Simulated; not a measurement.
A set of 12 reactions (hydrolysis), with CCSD(T)/CBS values in kJ/mol:

```tsv
reaction	ΔE
`[CH3][AlH][C]#N` + H₂O → `N#[C][AlH][OH]` + CH₄	-139.2
`[F][GeH]([F])[F]` + H₂O → `[OH][GeH]([F])[F]` + H–F	16.5
`CCBB[SiH3]` + H₂O → `CCBBO` + SiH₄	-124.6
`N/C(O)=C\F` + H₂O → `OC(O)=CF` + NH₃	15.7
`[NH2][Sc]([OH])[OH]` + H₂O → `[OH][Sc]([OH])[OH]` + NH₃	-65.9
`C=C[Si](N)(Cl)O[SiH3]` + H₂O → `C=C[Si](N)(O)Cl` + `O[SiH3]`	26.3
`[NH2][Mo](=[O])([OH])=[S]` + H₂O → `[O]=[Mo]([OH])([OH])=[S]` + NH₃	-11.6
`FB([SiH3])Br` + H₂O → `OB(F)[SiH3]` + HBr	-54.6
`NC1(F)C=N1` + H₂O → `NC1(O)C=N1` + H–F	-2.2
`[CH3][SnH2][CH2][SiH3]` + H₂O → `[OH][SnH2][CH2][SiH3]` + CH₄	-38.8
`N[Si](N)(O)F` + H₂O → `N[Si](N)(O)O` + H–F	49.8
`[F][GeH]([AlH2])[SiH3]` + H₂O → `[OH][GeH]([F])[SiH3]` + `[AlH3]`	-9.9
```

Gas-phase electronic energies from the program, PBE0-D4/def2-TZVP geometries. CBS: MP2 limit from def2 TZ/QZ plus the TZ coupled-cluster correction, frozen cores. This one scheme is used for every species. DFT in def2-TZVPP. B3LYP here is the variant with VWN-RPA as its local correlation; programs differ in this. Elements past krypton have def2 core potentials. For Br, Ge, Mo, Sc, Sn outer-core shells are correlated without core-valence functions, which leaves a few kJ/mol of doubt a bond. Scalar relativity is left out up to krypton. One conformer a species, not always the lowest.

(1) Give the mean, mean absolute and largest difference (level minus CCSD(T)/CBS, kJ/mol) for: r2SCAN-D4, B3LYP-D4, ωB97X-V, ωB97M-V, PBE, r2SCAN, B3LYP, MP2/def2-TZVPP, CCSD(T)/def2-TZVPP, HF/def2-QZVPP, MP2/def2-QZVPP, SCS-MP2/def2-QZVPP, HF/CBS(def2), MP2/CBS(def2). (Estimate.)

The largest T1 diagnostic in the set is 0.025, for `[O]=[Mo]([OH])([OH])=[S]` (customary mark 0.02).

CCSD(T)/CBS is a level of theory with its own doubt, and the functionals carry their triple-zeta basis error, so these figures describe this set and don't rank the functionals.

Answers

(1) Computed: 
| level | mean | mean absolute | largest |
| --- | --- | --- | --- |
| r2SCAN-D4 | -2.9 | 5.6 | -11.1 |
| B3LYP-D4 | -2.9 | 4.8 | -9.0 |
| ωB97X-V | -3.9 | 6.0 | -10.6 |
| ωB97M-V | -3.1 | 5.0 | -9.3 |
| PBE | -0.8 | 6.1 | -14.0 |
| r2SCAN | -3.3 | 6.1 | -11.7 |
| B3LYP | -5.0 | 8.5 | -13.1 |
| MP2/def2-TZVPP | -3.2 | 3.6 | -11.3 |
| CCSD(T)/def2-TZVPP | -2.5 | 2.8 | -6.8 |
| HF/def2-QZVPP | -7.3 | 12.7 | -25.1 |
| MP2/def2-QZVPP | -1.6 | 2.8 | -7.5 |
| SCS-MP2/def2-QZVPP | -3.4 | 3.9 | -13.3 |
| HF/CBS(def2) | -7.3 | 12.7 | -25.2 |
| MP2/CBS(def2) | -0.7 | 2.8 | 5.6 |

Wall-clock times of runs on species here (2 to 15 atoms): PBE0-D4/def2-TZVPP single point (32 runs), 0.15 to 6 s each on 2 to 4 threads, plus one NVIDIA H100 GPU for 3 of the runs; B97M-V/def2-TZVPP single point (25 runs), 0.45 to 12 s each on 2 to 4 threads; MP2/def2-QZVPP single point (24 runs), 3.8 to 35 s each on 2 to 4 threads, plus one NVIDIA H100 GPU for 3 of the runs; PBE0-D4/def2-TZVP vibrational analysis (25 runs), 0.8 s to 2.5 min each on 2 to 4 threads. They ran on various AMD EPYC, Arm Neoverse and Intel Xeon processors (where recorded). Some hosts and some GPUs were shared with other jobs. The program was a development build.
